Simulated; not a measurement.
The numbers below are computed, except where a source is named.
All-electron atom: Ca2+ in [Ar]. Level of theory: non-relativistic Kohn-Sham, LDA (Slater exchange, Perdew-Wang correlation), spin-unpolarised, spherical densities, point nucleus (a radial shooting solver on a logarithmic mesh with Libxc functionals).

Normalised radial functions P(r) = r R(r), r in bohr:

```
   r/bohr * 2s, o 3s, + 3p (the largest magnitude, 1.65, reaches the edge; | marks zero, & curves that meet)
 0.007247                             + o  *
  0.01031                             + o    *
  0.01477                             +  o     *
    0.021                             |+  o      *
  0.02986                             |+   o       *
   0.0428                             | +  o       *
  0.06086                             |  +o      *
  0.08654                             | o  &
    0.124                        *  o |     +
   0.1764           *          o      |       +
   0.2508  *                 o        |      +
   0.3595  *                    o     |  +
   0.5111           *             +   |  o
   0.7268                 +   *       |            o
    1.042             +             * |                o
    1.481                +            *           o
    2.106                      +      *    o
    3.019                           + *o
    4.293                             &
```

2s: eigenvalue -424.92 eV, 1 radial node at r = 0.105 bohr, <r> = 0.368 bohr, 90 % of the charge inside 0.573 bohr. 3s: eigenvalue -61.609 eV, 2 radial nodes at r = 0.102, 0.454 bohr, <r> = 1.16 bohr, 90 % of the charge inside 1.74 bohr. 3p: eigenvalue -43.119 eV, 1 radial node at r = 0.421 bohr, <r> = 1.26 bohr, 90 % of the charge inside 1.94 bohr.

Time and hardware: the run behind this took 0.07 s of wall time on one thread (processor not recorded).
